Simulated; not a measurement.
Reactions of C$_{2}$H$_{3}$BFNO, SMILES `N#CCB(O)F`.

Gas-phase electronic energies from the program, PBE0-D4/def2-TZVP geometries. CBS: MP2 limit from def2 TZ/QZ plus the TZ coupled-cluster correction, frozen cores. This one scheme is used for every species. Functionals use def2-TZVPP. For Ge outer-core shells are correlated without core-valence functions, which leaves a few kJ/mol of doubt a bond. Scalar relativity is left out up to krypton. Each species was taken in one conformer, which may not be the lowest.

| reaction | PBE0-D4 (kcal/mol) | PBE-D4 (kcal/mol) | r2SCAN-D4 (kcal/mol) | MP2/CBS(def2) (kcal/mol) | CCSD(T)/CBS(def2) (kcal/mol) |
| --- | --- | --- | --- | --- | --- |
| `N#CCB(O)F` + `[SiH3][NH][GeH3]` → `OB(F)[NH][GeH3]` + `N#CC[SiH3]` | -12.3 | -12.3 | -12.3 | -11.6 | -11.6 |
| `N#CCB(O)F` + NH₃ → `N#CCB(N)O` + H–F | 6.0 | 6.1 | 7.5 | 4.9 | 6.1 |
| `N#CCB(O)F` + H₂ → `CB(O)F` + `C#N` | -7.0 | -6.3 | -6.9 | -7.7 | -8.9 |
| `N#CCB(O)F` + `C#CCOC` → `C#CB(O)F` + `COCCC#N` | -5.1 | -5.2 | -5.9 | -6.6 | -6.7 |
| `N#CCB(O)F` + `NC=O` → `NC(=O)B(O)F` + `CC#N` | 1.9 | 1.3 | 1.4 | 2.0 | 1.6 |

Largest T1 diagnostic: 0.016, for `NC=O`.

Wall-clock times of runs on species here (2 to 13 atoms): PBE-D4/def2-TZVPP single point (16 runs), 0.1 to 3.4 s each; PBE0-D4/def2-TZVP vibrational analysis (14 runs), 0.15 s to 2.5 min each. They ran on 2 to 4 threads of various AMD EPYC, Arm Neoverse and Intel Xeon processors (where recorded). Some hosts were shared with other jobs. The program was a development build.
